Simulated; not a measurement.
The numbers below are computed, except where a source is named.
Species: Am63+. Configuration: [Ar] 3d10 4s2 4p2. Code: a radial shooting solver on a logarithmic mesh with Libxc functionals. Model: scalar-relativistic Kohn-Sham, PBE, spin-unpolarised, spherical densities, point nucleus.

Radial electron density D(r) = 4 pi r^2 rho(r):

r (bohr),D(r) (e/bohr)
0.001208,33.49
0.001362,38.62
0.001535,44.37
0.001731,50.75
0.001936,57.28
0.002183,64.86
0.002461,73.01
0.002775,81.60
0.003104,89.91
0.0035,98.92
0.003946,107.8
0.004449,116.2
0.004976,123.3
0.00561,129.8
0.006326,134.7
0.007132,137.7
0.008042,138.6
0.008995,137.5
0.01014,134.5
0.01143,130.2
0.01289,125.4
0.01442,121.7
0.01626,119.6
0.01833,120.9
0.02067,126.4
0.02312,135.4
0.02607,148.3
0.02939,162.5
0.03314,175.2
0.03706,182.7
0.04179,183.7
0.04712,176.7
0.05312,163.6
0.05942,149.8
0.067,138.4
0.07554,135.1
0.08517,140.8
0.09603,152.0
0.1074,160.6
0.1211,160.4
0.1365,146.1
0.154,119.9
0.1722,91.28
0.1942,64.09
0.2189,45.31
0.2468,34.35
0.2761,27.64
0.3113,20.87
0.3509,13.73
0.3957,7.453
0.4426,3.438
0.499,1.176
0.5626,0.3043
0.6344,0.05782
0.7096,0.009023
0.8,0.0008563

D(r) has 3 maxima, at r = 0.00798, 0.0398, 0.114 bohr, and minima at 0.0165, 0.0743 bohr, inside which lie 1.84, 10.86 electrons.

Run time: the run behind this took 0.15 s (wall time) on one thread (processor not recorded).
